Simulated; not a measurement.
Numerical settings for neutral roentgenium, [Rn] 5f14 6d10 7s1. All-electron calculation, Dirac Kohn-Sham, PBE, spin-unpolarised, spherical densities, finite nucleus; Fermi nuclear charge, rms radius 6.05 fm (estimated from 0.836 A^(1/3) + 0.57 fm). Program: a radial shooting solver on a logarithmic mesh with Libxc functionals. The defaults (mesh step 0.008 in ln r, mesh end at 40 bohr or more with all orbitals vanishing there, Anderson mixing 0.5 over 9 steps, residual threshold near 1e-9 with the energy settled to 1e-9 hartree or 1e-11 of itself, here a cap of 55 iterations) give E = -46197.392 hartree and 6d5/2 at -5.446 eV in 15 iterations. Run on one thread of a shared host, so times are rough (Arm Neoverse V2): 0.2 s of CPU time, 0.2 s wall, 15 iterations on 2440 mesh points. Changes against that run (0 stands for a change within the tolerance of the run):

setting                     iterations         converged  E (mhartree)  e(6d5/2) (meV)  CPU (s)
mesh step in ln r 0.08               2                no      diverged               -     0.02
mesh step in ln r 0.005             15               yes             0               0     0.31
mesh step in ln r 0.12               4                no      diverged               -     0.01
mesh end (bohr) 1                   14  level above zero     +5.09e+05       +9.37e+05     0.13
mesh end (bohr) 3                   14  level above zero     +2.29e+03       +1.77e+04     0.15
residual threshold 0.001            10               yes             0           -2.03     0.16
residual threshold 1e-05            11               yes             0          -0.186     0.17
mixing 1.5                          15               yes             0               0     0.21
linear mixing, mixing 0.2           55                no             0         -0.0184     0.56
linear mixing, mixing 0.05          55                no         +10.7            -298     0.65
mixing history 2                    23               yes             0               0     0.26
iteration cap 5                      5                no        +0.821            -312     0.09

Settled on a wrong energy, with an occupied level pushed above zero by the early mesh end: mesh end (bohr) 1 (+509 hartree); mesh end (bohr) 3 (+2.29 hartree). Apart from these: no run marked as converged misses the energy by more than 1 mhartree. A mesh that ends early acts as a hard wall.
